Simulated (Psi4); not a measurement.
C6H8 (SMILES C1=CCCC=C1), singlet, at a GFN2-xTB geometry. Base run: Psi4 1.11 with PBE0/6-31G.

The Psi4 input:
```
memory 2 GB

molecule mol {
0 1
C     0.334154   -1.320949    0.370251
C     1.346413   -0.526377    0.030314
C     1.121701    0.886668   -0.215467
C    -0.113014    1.353231   -0.386841
C    -1.292706    0.425692   -0.374388
C    -1.049167   -0.767555    0.550070
H     0.484302   -2.368487    0.586877
H     2.353911   -0.904353   -0.062995
H     1.982519    1.537378   -0.262315
H    -0.300205    2.395361   -0.600687
H    -1.456725    0.070233   -1.399832
H    -2.194820    0.957874   -0.067789
H    -1.797450   -1.540659    0.367281
H    -1.155821   -0.451608    1.595820
}

set {
  basis 6-31g
  reference rks
}

energy('pbe0')
print_variables()
```

Variants of this job, named by their change:

```csv
change,ΔE vs base (mEh),point group used,SCF cycles
base,0.000,c1,8
"molecule keys = symmetry c1, no_reorient, no_com",0.000,c1,8
molecule keys = no_reorient,0.000,c1,8
molecule keys = symmetry c1,0.000,c1,8
jitter_ang = 0.002,0.054,c1,8
```
